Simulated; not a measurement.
PBE exchange is replaced step by step with exact exchange (0 % is PBE, 25 % PBE0; no dispersion term), basis def2-SVP. System: trans-Mn(MeOH)2(malonaldehydate)2 (C8H14MnO6). Charge 0, multiplicity 6. Geometry: r2SCAN-D4/def2-SVP.

Geometry of the sextet:

```xyz
29

Mn    0.202   -0.035   -0.129
O    -1.072   -0.760   -1.828
C    -1.598    0.180   -2.761
H    -1.789   -1.280   -1.437
H    -2.006   -0.332   -3.649
H    -0.759    0.820   -3.062
H    -2.377    0.815   -2.305
O     0.959    0.758    1.832
C     1.198   -0.134    2.917
H     0.374    1.477    2.113
H     1.817    0.347    3.693
H     1.738   -0.992    2.498
H     0.256   -0.494    3.364
O     1.308    0.973   -1.602
C     2.452    0.655   -2.031
C     3.246   -0.434   -1.628
C     2.867   -1.371   -0.650
O     1.791   -1.401    0.009
H     2.886    1.312   -2.820
H     4.220   -0.561   -2.106
H     3.603   -2.180   -0.436
O    -1.219   -1.268    0.920
C    -2.284   -0.899    1.485
C    -2.843    0.395    1.501
C    -2.274    1.518    0.869
O    -1.194    1.571    0.222
H    -2.860   -1.683    2.030
H    -3.789    0.534    2.033
H    -2.850    2.469    0.960
```

HOMO and LUMO are taken over both spins.

```json
{"exact exchange (%)": "0", "HOMO (eV)": "-3.28", "LUMO (eV)": "-2.20", "gap (eV)": "1.09", "⟨S²⟩": "8.753"}
{"exact exchange (%)": "5", "HOMO (eV)": "-3.73", "LUMO (eV)": "-1.98", "gap (eV)": "1.75", "⟨S²⟩": "8.753"}
{"exact exchange (%)": "10", "HOMO (eV)": "-4.16", "LUMO (eV)": "-1.77", "gap (eV)": "2.39", "⟨S²⟩": "8.753"}
{"exact exchange (%)": "15", "HOMO (eV)": "-4.59", "LUMO (eV)": "-1.57", "gap (eV)": "3.02", "⟨S²⟩": "8.753"}
{"exact exchange (%)": "25", "HOMO (eV)": "-5.41", "LUMO (eV)": "-1.17", "gap (eV)": "4.24", "⟨S²⟩": "8.753"}
{"exact exchange (%)": "35", "HOMO (eV)": "-6.20", "LUMO (eV)": "-0.79", "gap (eV)": "5.42", "⟨S²⟩": "8.752"}
{"exact exchange (%)": "50", "HOMO (eV)": "-7.21", "LUMO (eV)": "-0.21", "gap (eV)": "7.00", "⟨S²⟩": "8.752"}
```

Cost: 7 timed runs behind this (inputs of 29 atoms) needed 3.7 to 8 s of wall time each (median 4.9 s), on one NVIDIA H100 GPU, with 2 threads of AMD EPYC 7R13. Launch command: `dft run in.yaml --threads 2 --pin off --events-out ev --progress --plain --max-ram 31744MiB --backend cuda --devices 0, --max-vram 18GiB`. The hosts and some GPUs were shared, so the times are rough. The program was a development build.
